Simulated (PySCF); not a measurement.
A side-by-side comparison of computed properties.

First species: C₅H₅NO.
Cartesian coordinates in Å at the PBE0-D3(BJ)/def2-SVP level; atoms count from 1:
```
atom  x, y, z in Å
C1     2.7640   -0.3277    1.1135
C2     2.0691   -0.6702    0.1759
C3     1.2251   -1.0527   -0.8976
C4    -0.0677   -0.6686   -0.9750
N5    -0.6868    0.1242   -0.0362
C6    -2.0044    0.4995   -0.1176
O7    -2.7545    0.1778   -1.0032
H8     3.3939   -0.0375    1.9340
H9     1.6358   -1.6807   -1.6915
H10   -0.7188   -0.9653   -1.7993
H11   -0.1328    0.4419    0.7540
H12   -2.3064    1.1446    0.7396
```

Second species: W(NMe)2Cl2, C2H6Cl2N2W (singlet state).
Geometry (PBE0-D3(BJ)/def2-SVP, Å), atoms numbered from 1 in this order:
```xyz
13
C2H6Cl2N2W angstrom
W     -1.1863    0.0323   -0.8918
N     -1.2235   -0.0313    0.8471
C     -0.7488   -0.0774    2.1820
H     -0.2521    0.8692    2.4556
H     -1.5844   -0.2371    2.8840
H     -0.0228   -0.8964    2.3226
N      0.4762    0.0328   -1.3986
C      1.8901    0.0263   -1.3137
H      2.3343   -0.1175   -2.3131
H      2.2618    0.9834   -0.9097
H      2.2495   -0.7855   -0.6585
Cl    -2.0452    2.0799   -1.5137
Cl    -2.1182   -1.9308   -1.6698
```

Levels: PBE0/def2-SVPD for HOMO energy, LUMO energy, HOMO–LUMO gap and static isotropic polarisability; TDDFT PBE0/def2-SVPD for lowest singlet excitation. Geometries: PBE0-D3(BJ)/def2-SVP. All species are isolated and taken at one optimised geometry (atoms past krypton carry core potentials, spin–orbit coupling is left out); the electronic structure was computed with PySCF and density fitting.

The conformers computed, where there is a choice (atom-mapped SMILES and torsion angles):
- `[CH:1]#[C:2]/[CH:3]=[CH:4]\[NH:5][CH:6]=[O:7]`: C3–C4–N5–C6 -179°, C4–N5–C6–O7 0°

```json
{"property": "HOMO energy", "column X": "-6.72 eV", "column Y": "-7.48 eV"}
{"property": "LUMO energy", "column X": "-1.40 eV", "column Y": "-2.03 eV"}
{"property": "HOMO–LUMO gap", "column X": "5.32 eV", "column Y": "5.45 eV"}
{"property": "lowest singlet excitation", "column X": "4.88 eV", "column Y": "3.99 eV"}
{"property": "static isotropic polarisability", "column X": "79.0 au", "column Y": "116.2 au"}
```

**Question.** Which column belongs to which species?

**Answer.** Column X is the first species and column Y the second. The first has 12 atoms and 50 electrons, the second 13 and 140.

**Question.** How does each property change from the first species to the second?

**Answer.** HOMO energy -0.76 eV; LUMO energy -0.63 eV; HOMO–LUMO gap +0.13 eV; lowest singlet excitation -0.89 eV; static isotropic polarisability +37.2 au.

On the first: The polarisability is 11.71 Å³ as a volume (1 au = 0.148185 Å³), or 1.58 au for each of the 50 electrons. The principal polarisabilities are 43.5, 70.2 and 123.3 au; their mean is the isotropic value.

On the second: In wavenumbers S1 is 32200 cm⁻¹ (1 eV = 8065.54 cm⁻¹). No computed singlet falls in the visible range (750 to 380 nm, 1.65 to 3.26 eV); S1 lies 0.73 eV above its blue end. Atoms past krypton carry effective core potentials; spin–orbit coupling is left out.

Cost: of two timed runs behind this (TDDFT PBE0/def2-SVPD; inputs of 12 to 13 atoms), the shorter took 22 s of wall time and the longer 1.8 min, on one thread of Arm Neoverse N1 or Intel Xeon Platinum 8488C. The hosts were shared with other jobs.
